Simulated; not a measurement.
Consider the substitution at a C–Si bond: `C[SiH2]B(C)C` + `[OH][Sn][SH]` → `C[S][Sn][OH]` + `CB(C)[SiH3]`.

Calculated with an electronic-structure code (gas phase, PBE0-D4/def2-TZVP geometries, no zero-point term in ΔE). CCSD(T)/CBS is the MP2 limit (def2-TZVPP, def2-QZVPP) plus CCSD(T) − MP2 in def2-TZVPP, frozen cores. def2 core potentials past Kr. For Sn outer-core shells are correlated without core-valence functions, which leaves a few kJ/mol of doubt a bond. One conformer a species, not always the lowest.

| species | HF/def2-TZVPP energy (Eh) |
| --- | --- |
| `C[SiH2]B(C)C` | -433.69319 |
| `[OH][Sn][SH]` | -687.02044 |
| `C[S][Sn][OH]` | -726.06019 |
| `CB(C)[SiH3]` | -394.63217 |

(1) Work out ΔE.

Largest T1 diagnostic among the species: 0.017.

Answers

(1) ΔE = (-726.06019) + (-394.63217) − (-433.69319) − (-687.02044) = 0.02127 Eh = +55.8 kJ/mol. CCSD(T)/CBS gives +53.0 kJ/mol.

From PBE to PBE0 (25 % exact exchange), in def2-TZVPP and without D4, ΔE moves by +3.1 kJ/mol.

Wall times of runs on species here (5 to 16 atoms): PBE0-D4/def2-TZVPP single point (4 runs), 1.3 to 3.5 s each; PBE0-D4/def2-TZVP vibrational analysis (3 runs), 30 s to 1.8 min each. They ran on 4 threads of various Arm Neoverse and Intel Xeon processors. The hosts were shared, and the program was a development build.
